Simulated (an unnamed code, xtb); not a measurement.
Final energies of [C4H11Ge]+, multiplicity 1 in kcal/mol relative to the start "bond C1-C2 stretched by 0.5 A", each level at its own relaxed geometry (xtb for GFN2-xTB, else the unnamed code in def2-TZVP; the unnamed code runs restricted). A few starts can't show that the lowest structure is among them.

The structure taken as zero, at PBE0/def2-TZVP:

```xyz
16

C     -1.0164     1.4083     0.0773
C     -0.6070     0.0016    -0.0912
C     -1.1401    -0.9935     0.8577
C      0.2421    -0.3786    -1.1269
Ge     2.0966    -0.1476    -0.1222
H     -2.0901     1.4613    -0.1510
H     -0.4931     2.0945    -0.5861
H     -0.9240     1.7314     1.1175
H     -0.7036    -1.9834     0.7385
H     -2.2205    -1.0697     0.6722
H     -1.0460    -0.6524     1.8920
H      0.2858    -1.4360    -1.3835
H      0.3761     0.3177    -1.9533
H      2.0512    -1.1126     1.0578
H      3.0129    -0.5656    -1.2664
H      2.1759     1.3248     0.2671
```
Charge +1, spin multiplicity 1.

Some of these ends are very flat (a mode under 20 cm⁻¹), so their symmetry is not resolved and earns no star.

| start | ends at PBE0 as | GFN2-xTB | PBE | PBE0 |
|---|---|---|---|---|
| bond C1-C2 stretched by 0.5 A | same bonds (Cs) | 0.0 | 0.0 | 0.0 |
| positions of C1 and Ge5 exchanged | CC[C+](C)[GeH3] (C1) | 24.1 | 25.6 | ___ |
| positions of C4 and Ge5 exchanged | [CH3][GeH2][C+](C)C (C1) | 23.3 | 16.6 | ___ |

Question: Estimate the withheld PBE0 energies.

Answer: 
- positions of C1 and Ge5 exchanged, PBE0: 26.2
- positions of C4 and Ge5 exchanged, PBE0: 17.8
